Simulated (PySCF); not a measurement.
Isomers of C3H4O. All species are isolated molecules in the gas phase. One relaxed conformer stands for each flexible species; it need not be the lowest. Strings in code marks are SMILES.

The S1–T1 gap (TDA) from two functionals at the same geometries (M06-2X/def2-TZVP), both in PySCF: PBE-D3(BJ)/def2-TZVP and M06-2X/def2-TZVP. Excitations are Tamm–Dancoff values on a coarser integration grid. The basis has no diffuse functions, so Rydberg states are missing or too high.

| species | PBE-D3(BJ)/def2-TZVP (eV) |
|---|---|
| `C#CCO` | 0.65 |
| `C=C=CO` | 0.40 |
| `CC#CO` | 0.23 |
| `O=C1CC1` | 0.61 |
| `OC1=CC1` (H–O–C–C torsion 180°) | 0.80 |
| `OC1C=C1` (H–O–C–C torsion 97°) | 0.40 |

**Question.** What does M06-2X/def2-TZVP give for each?

**Answer.** 
- `C#CCO`: 0.41
- `C=C=CO`: 0.26
- `CC#CO`: 0.22
- `O=C1CC1`: 0.45
- `OC1=CC1` (H–O–C–C torsion 180°): 1.42
- `OC1C=C1` (H–O–C–C torsion 97°): 0.84
Over these rows, drawn at random from the members with no instability flagged (it was tested for open shells, ions and some series alone), PBE minus M06-2X: mean -0.09 eV, from -0.62 eV to +0.25 eV.
